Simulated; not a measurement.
All-electron atom: Ra2+ in [Rn].

Method: Dirac Kohn-Sham, HCTH/407, spin-unpolarised, spherical densities, point nucleus; computed with a radial shooting solver on a logarithmic mesh with Libxc functionals.

Energy parts (eV):
| part | energy |
|---|---|
| total | -681999.96 |
| kinetic | 817959.29 |
| electron-nucleus | -1744078.18 |
| Hartree | 256504.58 |
| exchange-correlation | -12385.65 |

Orbitals (lengths in bohr, moments of r in powers of bohr; r(max) is where P^2 peaks):
| orbital | occ. | eigenvalue (eV) | r(max) | small-component weight |
|---|---|---|---|---|
| 1s1/2 | 2 | -104012.2 | 0.008773 | 1.15e-01 |
| 2s1/2 | 2 | -19119.28 | 0.05187 | 2.69e-02 |
| 2p1/2 | 2 | -18410.67 | 0.03743 | 2.70e-02 |
| 2p3/2 | 4 | -15334.59 | 0.04586 | 2.32e-02 |
| 3s1/2 | 2 | -4754.462 | 0.1461 | 9.16e-03 |
| 3p1/2 | 2 | -4433.087 | 0.1356 | 9.11e-03 |
| 3p3/2 | 4 | -3732.415 | 0.1525 | 8.00e-03 |
| 3d3/2 | 4 | -3216.035 | 0.1176 | 7.90e-03 |
| 3d5/2 | 6 | -3070.554 | 0.1222 | 7.61e-03 |
| 4s1/2 | 2 | -1177.134 | 0.3263 | 3.26e-03 |
| 4p1/2 | 2 | -1034.408 | 0.3227 | 3.16e-03 |
| 4p3/2 | 4 | -855.6806 | 0.3560 | 2.73e-03 |
| 4d3/2 | 4 | -626.0852 | 0.3447 | 2.53e-03 |
| 4d5/2 | 6 | -592.8321 | 0.3545 | 2.42e-03 |
| 4f5/2 | 6 | -291.7148 | 0.3052 | 2.08e-03 |
| 4f7/2 | 8 | -283.4233 | 0.3096 | 2.03e-03 |
| 5s1/2 | 2 | -255.3182 | 0.6889 | 9.89e-04 |
| 5p1/2 | 2 | -202.1545 | 0.7132 | 8.98e-04 |
| 5p3/2 | 4 | -162.7694 | 0.7857 | 7.57e-04 |
| 5d3/2 | 4 | -85.6496 | 0.8653 | 5.72e-04 |
| 5d5/2 | 6 | -80.0303 | 0.8903 | 5.41e-04 |
| 6s1/2 | 2 | -47.4321 | 1.516 | 2.21e-04 |
| 6p1/2 | 2 | -33.2207 | 1.680 | 1.71e-04 |
| 6p3/2 | 4 | -27.3431 | 1.880 | 1.35e-04 |

The highest occupied level is 6p3/2 at -27.343 eV. Summed over all electrons, <r^2> = 57.29 bohr^2, which gives a Langevin (diamagnetic) susceptibility term of -45.4 x 10^-6 cm^3/mol. The density falls to 0.001 e/bohr^3 at r = 3.93 bohr.

The run behind this took 0.26 s on one thread (processor not recorded).
